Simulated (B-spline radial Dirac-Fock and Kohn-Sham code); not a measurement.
## Cm³²⁺: scattering cross sections and density moments

System: curium as Cm³²⁺ in the configuration [Kr] 4d10 4f14 5s2 5p2.

Input file task.json (cfg lists n, l and occupation; rrms is the nuclear radius in fm):

```json
{"items": [{
  "Z": 96,
  "q": 32,
  "cfg": [[1, 0, 2], [2, 0, 2], [2, 1, 6], [3, 0, 2], [3, 1, 6], [3, 2, 10], [4, 0, 2], [4, 1, 6], [4, 2, 10], [4, 3, 14], [5, 0, 2], [5, 1, 2]],
  "A": 247,
  "rrms": 5.8153,
  "do": ["scatter"],
  "s": [0.0, 0.05, 0.06, 0.08, 0.1, 0.13, 0.16, 0.21, 0.26, 0.33, 0.42, 0.52, 0.66, 0.84, 1.06, 1.33, 1.68, 2.12, 2.68, 3.39, 4.27, 5.4, 6.81],
  "pz": [0, 0.1, 0.2, 0.3, 0.4, 0.5, 0.6, 0.8, 1.0, 1.2, 1.4, 1.6, 1.8, 2.0, 2.5, 3.0, 4.0, 5.0, 7.0, 10.0, 15.0, 20.0, 30.0, 40.0, 60.0, 100.0],
  "hv_scatter": [1000, 8047.8, 10000, 17479.3, 20000, 100000, 500000, 1000000]
}]}
```

Launch: `python xray_run.py task.json out`

Model: configuration-average Dirac-Fock orbitals. Program: a radial finite-basis atomic code.

- Sum of ⟨r⟩: 15.45 bohr
- Sum of ⟨r²⟩: 5.731 bohr²
- Sum of ⟨1/r⟩: 814.73 per bohr
- Langevin diamagnetic susceptibility: -4.54 × 10⁻⁶ cm³/mol
- Lamb shielding (α²/3)Σ⟨1/r⟩: 14460 ppm

Coherent scattering is the Thomson cross section weighted by f₀², without anomalous dispersion; incoherent scattering is Klein-Nishina weighted by S. The Lamb formula is the non-relativistic shielding expression. Electron correlation is left out. A dash stands where the photon energy is too low for the impulse approximation behind that column.

```
hν (keV)  coherent (b)  incoherent (b)  incoherent per electron (b)
       1          2713               –                            –
  8.0478          2133           3.634                       0.0568
      10          1909           4.929                       0.0770
 17.4793          1207           9.406                        0.147
      20          1042           10.69                        0.167
     100         105.4           23.57                        0.368
     500         6.045           17.68                        0.276
    1000         1.611           13.26                        0.207
```

Incoherent scattering overtakes coherent scattering between 100 and 500 keV.

Values without a named source are computed, but for edge energies of neutral atoms, which are taken from tables.
